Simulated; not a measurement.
Saddle point of CH5AlOS, closed shell (CH₅AlOS ([CH3][Al]([OH])[SH]) → CH₃AlS ([CH3][Al][S]) + H₂O (still joined by a long Al–O bond); bonds formed: O2–H4; bonds broken: S3–H4; bonds weakened to dative contacts: Al1–O2), PBE0-D4/def2-TZVP structure:

```
9
angstrom
Al -0.3534 -0.0018 -0.4737
O -0.5352 -1.6256 0.4265
S -1.9803 -0.5283 -1.6620
H -1.4216 -1.6107 -0.3305
C 1.0536 1.2016 0.0857
H -0.7827 -1.7647 1.3458
H 0.8833 1.5591 1.1054
H 1.1124 2.0726 -0.5699
H 2.0239 0.6978 0.0726
```

Energies are electronic, without zero-point energy. Barriers and step energies count from the start structure reached by relaxing down the imaginary mode; all methods use the PBE0-D4 structures, on which another method's saddle can fall below an end. Computed with an electronic-structure code (basis: def2-TZVPP, with def2-QZVPP for the basis limit); correlated methods freeze the cores. B3LYP uses VWN-RPA correlation. Extrapolation: Hartree–Fock as exp(−7.88 √X), correlation as X^−2.97.

```tsv
method	barrier (kcal/mol)	step energy (kcal/mol)
SPW92	25.36	27.15
PBE-D4	30.09	29.35
BLYP-D4	33.93	31.70
r2SCAN-D4	33.15	31.78
B97M-V	35.97	31.90
PBE0-D4	33.40	31.00
B3LYP-D4	36.27	32.91
r2SCAN0-D4	35.17	32.41
BHLYP-D4	40.21	34.70
CAM-B3LYP-D4	?	34.38
wB97X-V	37.91	34.44
wB97M-V	36.37	32.47
B2PLYP	?	33.14
PBE-QIDH	35.85	32.47
RPA on PBE	?	34.36
HF	47.75	37.15
MP2	36.22	33.11
CCSD	40.23	34.82
CCSD(T)	37.90	33.53
```

Task: Fill in the withheld barriers. (An estimate is asked for; the value comes from the calculation.)

Result: By the calculation: CAM-B3LYP-D4 37.70; RPA on PBE 38.23; B2PLYP 36.73 kcal/mol. Each is the energy of the saddle less that of the start structure, by the same method.

For comparison, the barrier by CCSD(T) at an estimated basis limit (MP2 extrapolated from triple and quadruple zeta, plus CCSD(T) − MP2 in triple zeta) is 37.16 kcal/mol.

No T1 diagnostic of these runs exceeds 0.015.

Labels in which every atom is bracketed show which atoms are joined, not bond orders.

For scale, one of the runs: CCSD(T)/def2-TZVPP, 216 basis functions, launched by `dft run in.yaml --threads 4 --pin off --events-out ev --progress --plain --max-ram 9574MiB`. The run took 55 s on 4 CPU threads of an Intel Xeon Platinum 8488C (shared host), with 3 GiB of host memory at its peak.
